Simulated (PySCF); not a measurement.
ClHg, charge +1, singlet, at a GFN2-xTB geometry (such geometries of metal compounds can be far from the true shape) (core potentials on Hg).

Here is a job for PySCF.
```python
from pyscf import gto, scf, dft

mol = gto.Mole()
mol.atom = '''
    Hg   -0.000000   -0.000000   -0.387345
    Cl    0.000000    0.000000    1.822799
'''
mol.basis = 'def2-tzvp'
mol.ecp = {'Hg': 'def2-tzvp'}
mol.charge = 1
mol.spin = 0
mol.verbose = 4
mol.build()

mf = dft.RKS(mol)
mf.xc = 'blyp'
mf.kernel()
```

**Question.** What HOMO-LUMO gap does BLYP/def2-TZVP in PySCF give?

**Answer.** 1.44 eV

**Question.** What number of basis functions does BLYP/def2-TZVP give?

**Answer.** 80

**Question.** What is the computed nuclear repulsion energy (BLYP/def2-TZVP)?

**Answer.** 81.4066 Eh

**Question.** Give the HOMO energy at the level BLYP/def2-TZVP.

**Answer.** -13.83 eV
